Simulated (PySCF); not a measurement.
C4H16Al2As2: core ionisation energies

Compound: (Me2Al-mu-AsH2)2, C₄H₁₆Al₂As₂.
Geometry (PBE0-D3(BJ)/def2-SVP, Å), atoms numbered from 1 in this order:
```xyz
24
C4H16Al2As2 angstrom
Al     0.8008   -1.5481   -0.7897
C      0.8772   -1.6511   -2.7504
C      1.4928   -2.8984    0.4595
As     1.4917    0.7767    0.0139
Al    -0.8197    1.5484    0.7838
C     -1.5056    2.8963   -0.4710
C     -0.8921    1.6579    2.7442
As    -1.5075   -0.7806   -0.0110
H      0.3425   -2.5403   -3.1244
H      1.9214   -1.7266   -3.0987
H      0.4327   -0.7699   -3.2413
H      2.5776   -3.0456    0.3229
H      1.3302   -2.6226    1.5144
H      1.0063   -3.8750    0.2973
H      2.5644    0.7845    1.0732
H      2.1595    1.6595   -1.0094
H     -2.5894    3.0528   -0.3380
H     -1.0128    3.8703   -0.3099
H     -1.3413    2.6180   -1.5249
H     -0.4475    0.7777    3.2368
H     -1.9351    1.7365    3.0954
H     -0.3547    2.5475    3.1134
H     -2.5955   -0.8069   -1.0542
H     -2.1536   -1.6614    1.0282
```

Method used: PySCF 2.14.0, delta-SCF UKS SCAN, pcX-2 on the ionised atom, pcseg-1 elsewhere, spin-free X2C. Vertical ΔSCF values, vacuum level as zero.

**Question.** What binding energy does each computed site have?

**Answer.** 
| atom(s) | bonded to | level | binding energy (eV) | count |
| --- | --- | --- | --- | --- |
| Al1/Al5 | 2 C and 2 As | Al 1s | 1565.39 | 2 |
| C2/C3/C6/C7 | 3 H and Al | C 1s | 289.16 | 4 |

**Question.** Which photon energy gives electrons from Al 1s of Al1/Al5 a kinetic energy of 100 eV, and what is their de Broglie wavelength?

**Answer.** hν = 1565.39 + 100 = 1665.39 eV, recoil neglected; λ = 12.264 Å/√(E/eV) = 1.23 Å.

Topologically equivalent atoms share the value of their first member; where this conformer doesn't relate them by symmetry, their own values could differ. No level of arsenic is listed. One conformer (not necessarily the lowest) at the PBE0-D3(BJ)/def2-SVP geometry, without solvent, vibrations or thermal averaging.

The PySCF run behind this (24 atoms in its input) took 22 s of wall time on 2 threads of AMD EPYC 9R45, with a peak memory of 1.2 GiB. The host was shared with other jobs.
